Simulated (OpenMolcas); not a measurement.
Pa3+ among 12 point charges of -2 e arranged as a cuboctahedron (Oh).

```yaml
Program: OpenMolcas 26.06
Method: CASSCF
Basis: ANO-RCC-VDZP [8s7p5d3f1g]
Scalar_Hamiltonian: DKH2, point nucleus
Active_space: 2 electrons in 7 orbitals (5f)
State_averaging: 2S+1 = 3 even, 21 roots; 2S+1 = 1 even, 28 roots kept (CI in the orbitals of an earlier block)
Spin-orbit_coupling: state interaction with AMFI integrals over the reference wave functions
```

All point charges move together. At R = 2.92 Å the width of the lowest J multiplet is 776 cm-1, and at R = 3.29 Å it is 397 cm-1.

Question: A third run gives 1038 cm-1. What distance was it run at?

Answer: With a power law R^-n the two known points give n = -ln(397 / 776) / ln(3.29 / 2.92) = 5.62. Then R = 2.92 × (776 / 1038)^(1/5.62) = 2.773 Å. The run was at 2.78 Å, so the estimate is off by -0.007 Å.

This is an electrostatic model: the charges have no orbitals. No measured value stands beside these numbers.

Time and hardware: 3 timed runs behind this took 10 to 19 s of wall time each, on one thread (processor not recorded). Launch command: `OMP_NUM_THREADS=1 MOLCAS_MEM=2252 MOLCAS_PROJECT=a pymolcas a.inp > a.log`.
